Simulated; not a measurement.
Gas-phase electronic energies from the program, PBE0-D4/def2-TZVP geometries. CCSD(T)/CBS is the MP2 limit (def2-TZVPP, def2-QZVPP) plus CCSD(T) − MP2 in def2-TZVPP, frozen cores. This one scheme is used for every species. One conformer a species, not always the lowest.

Reaction (ligand exchange at a B–O bond): `OB(O)O` + ethanol → `CCOB(O)O` + H₂O

```tsv
species	HF/CBS(def2) energy (Eh)
`OB(O)O`	-251.32754
`CCO`	-154.15752
`CCOB(O)O`	-329.41721
H₂O	-76.06721
```

Q: Work out ΔE.

A: ΔE = (-329.41721) + (-76.06721) − (-251.32754) − (-154.15752) = 0.00064 Eh = +0.02 eV. CCSD(T)/CBS gives -0.06 eV.

Largest T1 diagnostic among the species: 0.012.

In def2-TZVPP, CCSD(T) changes the Hartree–Fock value by −0.06 eV (the triples alone add −0.01 eV) and MP2 changes it by −0.07 eV. The D4 term adds −0.05 eV with B3LYP and −0.03 eV with PBE0; it sums over pairs of atoms, weighted by their polarisabilities, and B3LYP, whose exchange is more repulsive, gets the larger term.

B3LYP here is the variant with VWN-RPA as its local correlation; programs differ in this.

Wall times of runs on species here: PBE0-D4/def2-TZVP vibrational analysis (2 runs), 0.8 to 63 s each. They ran on 2 threads (processor not recorded). Development build of the program.
